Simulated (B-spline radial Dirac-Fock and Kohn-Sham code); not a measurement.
# Elastic scattering of 14.5 keV electrons by the free astatine atom

These are calculated numbers from a radial atomic solver; the model is relativistic (Dirac) partial waves in the static field of the Dirac-Fock atom with Furness-McCarthy exchange, without polarisation or absorption potentials.

| θ (°) | dσ/dΩ (a₀²/sr) | Sherman function |
| --- | --- | --- |
| 0 | 421 | 0.000 |
| 0.5 | 388 | 0.000 |
| 1 | 309 | 0.000 |
| 2 | 151 | 0.000 |
| 4 | 33.9 | 0.000 |
| 8 | 4.80 | 0.001 |
| 12 | 1.45 | 0.002 |
| 16 | 0.611 | 0.003 |
| 24 | 0.191 | -0.005 |
| 32 | 0.0858 | -0.020 |
| 45 | 0.0323 | -0.008 |
| 60 | 0.0138 | 0.093 |
| 75 | 0.00715 | 0.162 |
| 90 | 0.00458 | 0.029 |
| 105 | 0.00395 | -0.220 |
| 120 | 0.00433 | -0.326 |
| 135 | 0.00514 | -0.283 |
| 150 | 0.00598 | -0.190 |
| 165 | 0.00658 | -0.093 |
| 180 | 0.00679 | 0.000 |

The total elastic cross section is 2.91 a₀², the first transport cross section 0.105 a₀² and the second, weighted with (3/2) sin²θ, 0.174 a₀². The mean deflection is ⟨1 − cos θ⟩ = 0.0361, and 1.0 % of the collisions scatter beyond 90°.

On this grid of angles the cross section has a minimum near 105°.

Phase shifts modulo π (rad) for κ = −1 to −5: 0.468, -1.221, 0.783, -0.028, -0.611.
